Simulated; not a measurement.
`B[SiH2]C(B)F` + `BNC` → `BN(B)C` + `B[SiH2]CF`  (ligand exchange at a B–C bond)

Isolated molecules relaxed with PBE0-D4/def2-TZVP; ΔE leaves out vibrations. CCSD(T)/CBS is the MP2 limit (def2-TZVPP, def2-QZVPP) plus CCSD(T) − MP2 in def2-TZVPP, frozen cores. This one scheme is used for every species. Each species was taken in one conformer, which may not be the lowest. Close contacts that the SMILES don't draw, and that count in the energies: F···B 1.87 Å in `B[SiH2]C(B)F`.

```json
{"level": "CCSD/def2-TZVPP", "ΔE (eV)": "-0.88"}
{"level": "HF/def2-QZVPP", "ΔE (eV)": "-1.35"}
```

Question: What does CCSD(T)/CBS give? (Estimate.)

Answer: The calculation gave: -0.79 eV. The listed levels differ from it by -0.09, -0.56 eV.

Largest T1 diagnostic among the species: 0.014.

The D4 term adds +0.04 eV with B3LYP and +0.02 eV with PBE0; it sums over pairs of atoms, weighted by their polarisabilities, and B3LYP, whose exchange is more repulsive, gets the larger term. In def2-TZVPP, CCSD(T) changes the Hartree–Fock value by +0.56 eV (the triples alone add +0.10 eV) and MP2 changes it by +0.56 eV. From PBE to PBE0 (25 % exact exchange), in def2-TZVPP and without D4, ΔE moves by −0.16 eV.

B3LYP here is the variant with VWN-RPA as its local correlation; programs differ in this.

CCSD(T)/CBS has its own doubt, a few kJ/mol and more with outer-core shells, so smaller differences from it don't rank the levels.

Wall-clock times of runs on species here (9 to 12 atoms): PBE0-D4/def2-TZVPP single point (4 runs), 0.85 to 3.1 s each; PBE0-D4/def2-TZVP vibrational analysis (3 runs), 28 s to 1.9 min each. They ran on 2 to 4 threads of AMD EPYC 7R13 or Arm Neoverse V2. The hosts were shared with other jobs. The program was a development build.
